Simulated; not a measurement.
`C[N](C)[Zn][OH]` + `[OH][Ti]([OH])([F])[Cl]` → `C[N](C)[Zn][F]` + `[OH][Ti]([OH])([OH])[Cl]`  (redistribution)

Computed with an electronic-structure code on PBE0-D4/def2-TZVP structures; ΔE is electronic, products minus reactants. CCSD(T)/CBS is the MP2 limit (def2-TZVPP, def2-QZVPP) plus CCSD(T) − MP2 in def2-TZVPP, frozen cores. Functionals use def2-TZVPP. For Ti outer-core shells are correlated without core-valence functions, which leaves a few kJ/mol of doubt a bond. Scalar relativity is left out up to krypton. One conformer a species, not always the lowest.

| level | ΔE (kJ/mol) |
| --- | --- |
| B97M-V | 15.8 |
| BHLYP | 9.8 |
| CCSD/def2-SVP | 4.9 |
| SCS-MP2/def2-TZVPP | 12.9 |

**Question.** What does CCSD(T)/CBS give? (An estimate is asked.)

**Answer.** Computed: +8.1 kJ/mol. The listed levels differ from it by 7.7, 1.7, -3.2, 4.8 kJ/mol.

**Question.** What do rigid-rotor, harmonic-oscillator terms from PBE0-D4/def2-TZVP frequencies (298.15 K, 1 bar) make of the CCSD(T)/CBS value? (Best estimate.)

**Answer.** The calculation gave: ΔZPE = -1.1 kJ/mol, ΔH = +7.1 kJ/mol, ΔS = 2 J/(mol·K), ΔG = +6.4 kJ/mol. Modes under 50 cm⁻¹ make the entropy rough.

Largest T1 diagnostic among the species: 0.024, so the coupled-cluster value is less sure than usual.

From BLYP to BHLYP (50 % exact exchange), in def2-TZVPP and without D4, ΔE moves by −7.3 kJ/mol. In def2-TZVPP, CCSD(T) changes the Hartree–Fock value by +9.6 kJ/mol (the triples alone add +1.4 kJ/mol) and MP2 changes it by +10.5 kJ/mol. Leaving LDA and LC-ωPBE aside and taking each functional with its dispersion term where it has one, the values, not all of them listed here, spread over 9.5 kJ/mol, from BHLYP-D4 to PBE-D4.

CCSD(T)/CBS has its own doubt, a few kJ/mol and more with outer-core shells, so smaller differences from it don't rank the levels.

Wall times of runs on species here (7 to 12 atoms): PBE-D4/def2-TZVPP single point (4 runs), 2.7 to 3.7 s each; PBE0-D4/def2-TZVPP single point (4 runs), 3.4 to 6 s each; CCSD(T)/def2-SVP single point (2 runs), 7 to 8 s each; B97M-V/def2-TZVPP single point (4 runs), 9.5 to 16 s each; PBE0-D4/def2-TZVP relaxation (4 runs), 38 to 53 s each; CCSD(T)/def2-TZVPP single point (2 runs), 3.4 to 4 min each. They ran on 4 threads of Arm Neoverse V1. The hosts were shared with other jobs. The program was a development build.
